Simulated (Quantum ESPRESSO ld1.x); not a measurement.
The numbers below are computed, except where a source is named.
Cr XII, 13 electrons, occupied as [Ne] 3s2 3p1. Code: ld1.x of Quantum ESPRESSO 7.5. Model: Dirac Kohn-Sham, revPBE, spin-unpolarised, spherical densities, point nucleus; open shells fill j = l - 1/2 first.

Spin-orbit splittings of the eigenvalues, e(l+1/2) - e(l-1/2), with zeta = 2 splitting/(2l+1) and mean radii in bohr:

shell  occ.  splitting (eV)  zeta (eV)  <r> j=l-1/2  <r> j=l+1/2
2p        6           8.824      5.882       0.2549       0.2577
3p        1           1.642      1.095       0.7737       0.7783

The calculation behind this took 0.72 s (wall time) on one thread (processor not recorded).
